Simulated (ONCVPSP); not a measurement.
## Pseudopotential generation for Sb (Z = 51): ONCV, PBE, scalar-relativistic.

| Item | Value |
| --- | --- |
| Element | antimony (Sb) |
| Generator | ONCVPSP 4.0.1 |
| Type | optimised norm-conserving Vanderbilt (ONCV) |
| Functional | PBE |
| Relativity | scalar-relativistic |
| Frozen core | [Kr] 4d10 |
| Valence charge | 5 |
| Reference configuration | 5s2 5p3 |
| Partial waves | 5s: rc 1.55 bohr, ncon 3, nbas 7, qcut 5.3 1/bohr, 3 projectors, debl 1.6 Ha; 5p: rc 2.55 bohr, ncon 3, nbas 6, qcut 3.4 1/bohr, 2 projectors, debl 3.6 Ha |
| Local potential | polynomial inside 1.50 bohr (lpopt 4, dvloc0 0 Ha) |
| Core correction | Teter function fitted to the true core (icmod 2), fcfact 0.35 |

All-electron outer shells of the reference configuration (PBE, scalar-relativistic, ld1.x):

```json
{"shell": "4p", "level (eV)": "-101.79", "outermost node (bohr)": "0.39", "outermost maximum (bohr)": "0.76"}
{"shell": "4d", "level (eV)": "-33.51", "outermost node (bohr)": "0.38", "outermost maximum (bohr)": "0.84"}
{"shell": "5s", "level (eV)": "-12.83", "outermost node (bohr)": "0.95", "outermost maximum (bohr)": "1.90"}
{"shell": "5p", "level (eV)": "-4.83", "outermost node (bohr)": "1.04", "outermost maximum (bohr)": "2.35"}
```

(1) Does the generator finish with these settings?

Answers

(1) No. ONCVPSP 4.0.1 stopped with "ERROR pspot: first pseudo wave function has node, program will stop": the optimised pseudo-wave of the first projector has a node, so the radial equation cannot be inverted for a potential. It happened in the s channel.

Cost: the ONCVPSP run behind this lasted 0.43 s of wall time on one thread (processor not recorded).
